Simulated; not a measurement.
The numbers below are computed, except where a source is named.
Species: Ba8+. Configuration: [Kr] 4d10 5s1 5p1 (not the ground configuration).

Level of theory: scalar-relativistic Kohn-Sham, r2SCAN, spin-polarised, spherical densities, finite nucleus; open shells are filled with parallel spins first (spin-orbit coupling, left out, can overturn this in heavy ions); meta-GGA in the generalised Kohn-Sham scheme; Fermi nuclear charge, rms radius 4.8378 fm (a radial shooting solver on a logarithmic mesh with Libxc functionals).

Energy parts (eV):
total: -220965.24
kinetic: 233282.99
electron-nucleus: -529502.45
Hartree: 80554.48
exchange-correlation: -5300.27

Orbitals (lengths in bohr, moments of r in powers of bohr; r(max) is where P^2 peaks; r(90%) holds 90 % of the orbital's charge):
| orbital | occ. | eigenvalue (eV) | <r> | r(90%) | r(max) |
|---|---|---|---|---|---|
| 1s up | 1 | -37429.95 | 0.02558 | 0.0461 | 0.01642 |
| 1s down | 1 | -37429.71 | 0.02558 | 0.0461 | 0.01642 |
| 2s up | 1 | -6025.366 | 0.1097 | 0.170 | 0.09282 |
| 2s down | 1 | -6025.304 | 0.1097 | 0.170 | 0.09283 |
| 2p up | 3 | -5411.173 | 0.09619 | 0.157 | 0.07464 |
| 2p down | 3 | -5411.033 | 0.09620 | 0.157 | 0.07464 |
| 3s up | 1 | -1363.127 | 0.2913 | 0.427 | 0.2659 |
| 3s down | 1 | -1362.966 | 0.2913 | 0.427 | 0.2659 |
| 3p up | 3 | -1165.003 | 0.2894 | 0.434 | 0.2602 |
| 3p down | 3 | -1164.808 | 0.2894 | 0.434 | 0.2603 |
| 3d up | 5 | -877.6300 | 0.2664 | 0.417 | 0.2154 |
| 3d down | 5 | -877.4328 | 0.2664 | 0.417 | 0.2154 |
| 4s up | 1 | -353.9536 | 0.6721 | 0.964 | 0.6241 |
| 4s down | 1 | -353.4489 | 0.6721 | 0.964 | 0.6247 |
| 4p up | 3 | -289.3913 | 0.7117 | 1.03 | 0.6520 |
| 4p down | 3 | -288.8806 | 0.7109 | 1.03 | 0.6525 |
| 4d up | 5 | -195.0367 | 0.7874 | 1.18 | 0.6914 |
| 4d down | 5 | -194.2667 | 0.7823 | 1.17 | 0.6914 |
| 5s up | 1 | -127.2274 | 1.471 | 2.07 | 1.393 |
| 5s down | 0 | -121.3621 | 1.460 | 2.06 | 1.378 |
| 5p up | 1 | -107.7881 | 1.598 | 2.25 | 1.514 |
| 5p down | 0 | -102.0808 | 1.610 | 2.28 | 1.517 |

The highest occupied level is 5p up at -107.79 eV. The configuration is held as typed, so some empty levels lie below it. Summed over all electrons, <r^2> = 18.53 bohr^2, which gives a Langevin (diamagnetic) susceptibility term of -14.7 x 10^-6 cm^3/mol. The spin density at the nucleus is 176.4 e/bohr^3 (1s 0.5, 2s 0.8, 3s 0.7, 4s 1.9, 5s 172.6). The electron density at the nucleus is 3.341e+05 e/bohr^3 (large components only). The density falls to 0.001 e/bohr^3 at r = 2.77 bohr. Spin moment in Bohr magnetons: 2.

Timing: the run behind this needed 0.19 s of wall time on one thread (processor not recorded).
